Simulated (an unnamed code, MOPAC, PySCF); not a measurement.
Molecule: C₃H₇Si, net charge 0, doublet state. SMILES: [C](=C)C[SiH3]
Coordinates optimised at B3LYP-D3(BJ)/def2-TZVP (unnamed code):
```
C
H 1 1.0946
H 1 1.1019 2 106.85
C 1 1.4576 2 111.13 3 120.76
C 4 1.3061 1 141.69 2 -130.79
H 5 1.0848 4 122.47 1 -175.99
H 5 1.0933 6 116.11 4 179.44
Si 1 1.8976 2 108.12 3 -116.24
H 8 1.4799 1 109.62 2 176.01
H 8 1.4799 9 109.49 1 -120.84
H 8 1.4831 9 109.32 10 -119.57
```
Charge 0, spin multiplicity 2.

Property: enthalpy of formation at 298 K, in kcal/mol. Conventions: no dispersion term unless named; frozen cores in correlated levels; 6-311+G** with 5d, 6d on Na to Ar in the unnamed code; non-relativistic; LANL2DZ with its own core potentials from Na on; 6-31G* and kin with 6d, 5d where marked; no spin-orbit coupling; UHF or UKS for open shells. Ab initio and DFT rows: single points at B3LYP-D3(BJ) geometries (unnamed code), with unscaled harmonic terms from B3LYP/6-31G* (unnamed code) at its own minima, enthalpies of formation by atomisation with measured atoms. Semi-empirical rows: MOPAC heats of formation at their own minima for 298 K. A UHF reference is markedly spin-contaminated in at least one set, which strains HF and MP2.

```
level                        program  enthalpy of formation at 298 K (kcal/mol)
--------------------  --------------  -----------------------------------------
PM3                            MOPAC                                       49.9
HF/6-31G*                    unnamed                                      304.9
SVWN5/6-31G*                 unnamed                                      -51.9
PBE/6-31G*                   unnamed                                       59.6
BLYP/6-31G*                  unnamed                                       85.1
BP86/def2-SVP                  PySCF                                       44.1
B3LYP/LANL2DZ                unnamed                                      103.4
B3LYP/6-31G*                 unnamed                                       78.3
B3LYP/def2-SVP               unnamed                                       71.3
B3LYP/cc-pVDZ                unnamed                                       91.8
B3LYP/6-311+G**              unnamed                                       81.0
PBE0/6-31G*                  unnamed                                       71.3
MP2/STO-3G                   unnamed                                       15.9
r2SCAN-D4/def2-TZVPD  unnamed + dftd4                                       63.7
```

No value to compare with is used here. The 13 habitual levels span -51.9 (SVWN5/6-31G*) to 304.9 kcal/mol (HF/6-31G*); r2SCAN-D4/def2-TZVPD gives 63.7.

The levels are drawn from those run, B3LYP/6-31G* more often than the rest, none by its result; left out are runs that failed, that the program found above a lower state of the same kind, or whose <S^2> lies over 0.5 above the pure value.
